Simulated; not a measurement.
C₃H₉Al, SMILES `C[CH2][AlH][CH3]`. Charge 0, multiplicity 1.

```xyz
13

C    -1.318    0.503    1.105
C    -0.800    1.086   -0.208
Al    0.699    0.153   -1.063
C     1.517   -1.447   -0.295
H    -1.670   -0.525    0.980
H    -0.538    0.476    1.871
H    -2.152    1.080    1.517
H    -1.613    1.146   -0.946
H    -0.496    2.133   -0.067
H     1.270    0.728   -2.438
H     1.049   -1.769    0.639
H     2.582   -1.281   -0.096
H     1.469   -2.285   -0.999
```

Problem. What are the harmonic wavenumbers in cm⁻¹ at PBE0-D4/def2-TZVP (finite differences of forces, unscaled)? (Estimate.)

Solution. The program gave: 38, 55, 111, 195, 287, 377, 517, 540, 565, 677, 682, 766, 922, 962, 1041, 1215, 1221, 1250, 1407, 1431, 1438, 1442, 1490, 1501, 1884, 3010, 3030, 3033, 3042, 3093, 3100, 3104, 3127.

Problem. Is this a minimum?

Solution. Yes, all 33 modes are real.

Problem. Give the ideal-gas thermochemistry at 298.15 K and 1 bar (rigid rotor, harmonic oscillator; point group Cs, symmetry number 1).

Solution. Zero-point energy 278.5 kJ/mol; H(298) − E = 301.1 kJ/mol; entropy 358.6 J/(mol·K), of which translation 162.2, rotation 108.3, vibration 88.1; G(298) − E = 194.2 kJ/mol. Modes under 100 cm⁻¹ are hindered rotations or soft bends, so the harmonic entropy is rough.

Problem. And at 400, 500, 600, 800 and 1000 K?

Solution. 
| T (K) | H − E (kJ/mol) | S (J/mol/K) | G − E (kJ/mol) |
| --- | --- | --- | --- |
| 400 | 314.0 | 395.5 | 155.8 |
| 500 | 328.8 | 428.5 | 114.5 |
| 600 | 345.6 | 459.1 | 70.1 |
| 800 | 383.8 | 513.9 | -27.3 |
| 1000 | 426.9 | 561.9 | -134.9 |

Wall-clock times of runs on this molecule (13 atoms): PBE0-D4/def2-TZVP relaxation, 31 s; PBE0-D4/def2-TZVP vibrational analysis, 2 min. They ran on 4 threads of Intel Xeon at 2.8 GHz. The hosts were shared, and the program was a development build.
